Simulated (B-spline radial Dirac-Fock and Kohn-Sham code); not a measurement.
# Subshell cross sections of Hs⁵⁺, photon energy 9150 eV

System: the Hs⁵⁺ ion in the configuration [Rn] 5f14 6d3 (predicted ground configuration).

Model: a relativistic central-field model (Hartree-Slater potential of the initial state, Latter tail, multipole expansion of the photon field, Dirac-Fock thresholds). Program: an atomic code on a B-spline grid. The asymmetry parameter β is from the dipole term alone. Kinetic energies are from the vacuum level. Open shells are spread statistically over j, without multiplet splitting.

The last column is dσ/dΩ = σ/(4π) · [1 − (β/2) P₂(cos θ)] at θ = 0° from the beam of unpolarised light.

```tsv
subshell	electrons	binding (eV)	kinetic (eV)	σ (kb)	β	dσ/dΩ (kb/sr)
3p1/2	2	8871.3	278.7	8.44	0.60	0.469
3p3/2	4	6766.7	2383.3	26.1	1.23	0.805
3d3/2	4	6020.7	3129.3	31.7	1.07	1.17
3d5/2	6	5648.1	3501.9	?	?	?
4s	2	2699.5	6450.5	2.31	1.45	0.0501
4p1/2	2	2465.1	6684.9	3.09	1.65	0.0427
4p3/2	4	1870.2	7279.8	7.41	1.62	0.113
4d3/2	4	1508.1	7641.9	6.71	1.41	0.157
4d5/2	6	1408.2	7741.8	8.48	1.36	0.218
4f5/2	6	931.1	8218.9	2.28	1.00	0.0910
4f7/2	8	903.0	8247.0	2.70	0.95	0.113
5s	2	729.0	8421.0	0.734	1.50	0.0147
5p1/2	2	626.0	8524.0	0.929	1.71	0.0107
5p3/2	4	463.9	8686.1	2.03	1.67	0.0265
5d3/2	4	312.6	8837.4	1.57	1.46	0.0337
5d5/2	6	288.8	8861.2	1.95	1.36	0.0495
5f5/2	6	111.2	9038.8	0.407	0.99	0.0163
5f7/2	8	106.8	9043.2	0.474	0.93	0.0201
6s	2	174.9	8975.1	0.175	1.51	0.00342
6p1/2	2	137.6	9012.4	0.197	1.72	0.00218
6p3/2	4	104.4	9045.6	0.386	1.68	0.00485
6d3/2	1.2	63.18	9086.8	0.0620	1.47	0.00131
6d5/2	1.8	60.72	9089.3	0.0755	1.36	0.00191
```

Q: What are σ and β for 3d5/2?

A: σ = 40.1 kb, the largest of all subshells and 27 % of the total, and β = 1.22, which gives dσ/dΩ = 1.25 kb/sr.

Run: 7.2 s of CPU time on 1 thread of Intel(R) Xeon(R) 6975P-C (shared host), peak memory 0.48 GiB.

Values without a named source are computed, but for edge energies of neutral atoms, which are taken from tables.
